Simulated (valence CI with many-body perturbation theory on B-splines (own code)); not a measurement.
## Energy levels of Hs77+

Method: relativistic CI+MBPT: three valence electrons over a frozen Dirac-Fock core [Ar] 3d10, radial functions for each j: 9 s, 9 p, 8 d, 6 f, 3 g, 1 h, with the one-electron correlation potential Σ1 (screened to all orders), the two-electron term Σ2, the three-electron term Σ3, Breit, model QED; selected single and double excitations, second order for the rest, scaled by the run's own slope (own B-spline code, finite nucleus).

No measured spectrum was set against this ion. As an estimate, large intervals hold to a few tenths of a per cent, small ones and those within an open d or f shell to about a per cent.

Levels 1 to 33 of 33, with energies above the lowest level, (4s^2 4p1/2) J=1/2. "Leading %" is the weight of the configuration and term that name the level; weights of strongly mixed levels are sums over their largest components and can fall short, so below about 35 % the name and the second component can differ from the true leading terms, or belong to a minority configuration. In the jj column 3d3/2^4 stands for four electrons in 3d with j = 3/2. Lifetimes count E1, E2, E3, M1 and M2 decay at the calculated energies, and are blank where another channel may lead or the interval is too uncertain; long ones can be off by a factor of two.

```tsv
No.	Configuration	Term	J	E (× 10³ cm⁻¹)	Leading %	g	Leading jj	Lifetime
1	4s2.4p	2P°	1/2	0.00	100	0.646	4s^2 4p1/2 (100 %)	
2	4s.4p2	4P	1/2	1606.8	47	2.027	4s 4p1/2^2 (100 %)	8.77 ps
3	4s2.4p	2P°	3/2	6272.2	100	1.320	4s^2 4p3/2 (100 %)	166 ps
4	4s.4p2	4P	3/2	7674.6	87	1.612	4s 4p1/2 4p3/2 (100 %)	3.83 ps
5	4s.4p2	2D	5/2	7799.0	65	1.324	4s 4p1/2 4p3/2 (99 %)	20.2 ps
6	4s.4p2	2D	3/2	7950.9	54	1.015	4s 4p1/2 4p3/2 (95 %)	74.5 fs
7	4s.4p2	2P	1/2	7975.8	68	1.302	4s 4p1/2 4p3/2 (100 %)	42.8 fs
8	4s2.4d	2D	3/2	8629.3	95	0.797	4s^2 4d3/2 (95 %)	33.2 fs
9	4p3	2P°	3/2	9549.6	46	1.305	4p1/2^2 4p3/2 (94 %)	108 fs
10	4s2.4d	2D	5/2	9768.9	99	1.189	4s^2 4d5/2 (99 %)	519 fs
11	4s.4p.4d	4F°	3/2	9910.2	75	0.514	4s 4p1/2 4d3/2 (98 %)	1.02 ps
12	4s.4p.4d	4F°	5/2	10032	38	1.008	4s 4p1/2 4d3/2 (99 %)	7.83 ps
13	4s.4p.4d	4D°	1/2	10211	53	0.423	4s 4p1/2 4d3/2 (100 %)	36.3 fs
14	4s.4p.4d	2P°	3/2	10250	32	1.232	4s 4p1/2 4d3/2 (96 %)	29.3 fs
15	4s.4p.4d	4P°	5/2	11186	38	1.352	4s 4p1/2 4d5/2 (100 %)	538 fs
16	4s.4p.4d	2F°	7/2	11286	41	1.227	4s 4p1/2 4d5/2 (99 %)	616 fs
17	4s.4p.4d	2F°	5/2	11365	50	1.032	4s 4p1/2 4d5/2 (99 %)	559 fs
18	4s.4p.4d	2P°	3/2	11384	40	1.119	4s 4p1/2 4d5/2 (98 %)	357 fs
19	4p2.4d	2D	3/2	11743	43	0.781	4p1/2^2 4d3/2 (99 %)	2.55 ps
20	4s2.4f	2F°	5/2	12124	99	0.846	4s^2 4f5/2 (99 %)	823 fs
21	4s2.4f	2F°	7/2	12503	99	1.133	4s^2 4f7/2 (99 %)	1.44 ps
22	4p2.4d	2D	5/2	13001	36	1.185	4p1/2^2 4d5/2 (97 %)	549 fs
23	4s.4p.4f	4G	5/2	13522	66	0.699	4s 4p1/2 4f5/2 (99 %)	713 fs
24	4s.4p.4f	4G	7/2	13628	37	0.988	4s 4p1/2 4f5/2 (99 %)	777 fs
25	4s.4p.4f	2D	5/2	13687	30	1.062	4s 4p1/2 4f5/2 (97 %)	735 fs
26	4s.4p.4f	4F	3/2	13694	47	0.652	4s 4p1/2 4f5/2 (99 %)	585 fs
27	4s.4p.4f	4D	7/2	13927	39	1.220	4s 4p1/2 4f7/2 (100 %)	1.57 ps
28	4s.4p2	4P	5/2	14017	63	1.438	4s 4p3/2^2 (97 %)	174 fs
29	4s.4p.4f	2G	9/2	14033	42	1.176	4s 4p1/2 4f7/2 (100 %)	1.70 ps
30	4s.4p.4f	2G	7/2	14067	44	1.049	4s 4p1/2 4f7/2 (99 %)	1.45 ps
31	4s.4p.4f	2D	5/2	14089	42	1.068	4s 4p1/2 4f7/2 (96 %)	1.11 ps
32	4s.4p2	2S	1/2	14241	67	1.960	4s 4p3/2^2 (100 %)	59.6 fs
33	4s.4p2	2P	3/2	14284	57	1.186	4s 4p3/2^2 (99 %)	29.1 fs
```

The ionisation energy to 4s2 1S_0 of the next ion comes out as 6952.5 eV (NIST: 6950 ± 120 eV (theoretical)). All 33 levels together are meant to be complete up to 14653 × 10³ cm⁻¹.

Cost: the run behind this needed 38 s of wall time on one thread of Arm Neoverse V1. The host was shared with other jobs.
